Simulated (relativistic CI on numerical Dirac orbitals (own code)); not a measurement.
What each ingredient does to the levels of Md22+

Base calculation: Dirac-Coulomb-Breit CI, orbitals from a KLI potential per configuration, a model potential for QED, unscaled Slater integrals.

Configuration list (outside the closed core [Kr] 4d10 4f14 5s2): 5p⁶5d¹⁰6s, 5p⁶5d¹⁰5f, 5p⁶5d¹⁰6p, 5p⁶5d¹⁰6d, 5p⁶5d⁹6s5f, 5p⁶5d¹⁰6f, 5p⁶5d⁹6s², 5p⁶5d¹⁰6g, 5p⁶5d¹⁰5g, 5p⁶5d⁹6s5g, 5p⁶5d¹⁰7s, 5p⁵5d¹⁰6s5f. Double excitations out of closed p, d and f shells are left out; levels of such configurations are missing from the list, as are those of other unlisted configurations, and high levels can miss mixing partners.

Variants: (1) P86 correlation estimate; (2) Breit term removed; (3) QED terms removed. Shifts of the energy above 5p⁶5d¹⁰6s ²S1/2, in cm⁻¹, for the lowest level and the first level of each name with at least 55 % of one term (blank where a level changes its place among those of its configuration and J or its character, or is not in the variant):

| Level | Base | Δ(1) | Δ(2) | Δ(3) |
| --- | --- | --- | --- | --- |
| 5p⁶5d¹⁰6s ²S1/2 | 0 | 0 | 0 | 0 |
| 5p⁶5d¹⁰5f ²F°5/2 | 89922 | -6604 | +3398 | +3727 |
| 5p⁶5d¹⁰5f ²F°7/2 | 119328 | -6603 | +4411 | +3617 |
| 5p⁶5d¹⁰6p ²P°1/2 | 281969 | +2692 | -2428 | +2737 |
| 5p⁶5d¹⁰6p ²P°3/2 | 589770 | +2690 | +781 | +2717 |
| 5p⁶5d¹⁰6d ²D3/2 | 1028289 | +4878 | +1697 | +3410 |
| 5p⁶5d¹⁰6d ²D5/2 | 1080890 | +4892 | +2439 | +3233 |
| 5p⁶5d⁹6s² ²D5/2 | 1154932 | +6506 | -1543 | -3588 |
| 5p⁶5d⁹6s5f ⁴P°1/2 | 1168280 | +1479 | +1699 | +145 |
| 5p⁶5d⁹6s5f ⁴P°3/2 | 1182226 | +1479 | +1962 | +129 |
| 5p⁶5d⁹6s5f ²P°1/2 | 1195422 | +1479 | +1846 | +141 |
| 5p⁶5d⁹6s5f ⁴H°11/2 | 1207714 | +1479 | +2126 | +139 |
| 5p⁶5d⁹6s5f ⁴H°13/2 | 1222440 | +1479 | +3097 | +37 |
| 5p⁶5d⁹6s5f ²H°11/2 | 1240910 | +1479 | +3013 | +43 |
| 5p⁶5d⁹6s5f ⁴F°9/2 | 1251033 | +1479 | +2882 | +42 |
| 5p⁶5d⁹6s5f ⁴G°11/2 | 1258536 | +1479 | +2953 | +37 |
| 5p⁶5d⁹6s5f ²G°9/2 | 1273019 | +1479 | +2918 | +37 |
| 5p⁶5d⁹6s5f ⁴D°1/2 | 1290794 | +1480 | +3255 | -30 |
| 5p⁶5d⁹6s² ²D3/2 | 1299250 | +6521 | +809 | -3953 |
| 5p⁶5d¹⁰5g ²G7/2 | 1300513 | -2738 | +4498 | +3419 |
| 5p⁶5d¹⁰5g ²G9/2 | 1300927 | -2738 | +4771 | +3398 |
| 5p⁶5d⁹6s5f ⁴H°7/2 | 1344682 | +1479 | +4335 | -141 |

At this charge transitions that keep the count of f electrons are usually good to a few per cent. Levels that differ in their count of f electrons can be misplaced by several ten thousand cm⁻¹, since the correlation energy of f electrons is missing or only estimated; rates across such gaps can be off by orders of magnitude.

Ionisation energy from one configuration of each of the two ions, the ground ones as tabulated or assumed: base 486.093 eV; P86 correlation estimate 487.065 eV; Breit term removed 486.531 eV; QED terms removed 486.5 eV. The NIST ASD value (theoretical) is 486 ± 4 eV.

LS names give the leading component of a level, which can be under half, so a name can repeat, a term be missing and a line seem to break the LS rules.

Cost: 4 timed runs behind this needed 0.7 to 0.78 s of wall time each, on one thread of Intel Xeon 6975P-C (Granite Rapids). The hosts were shared, so the times are rough.
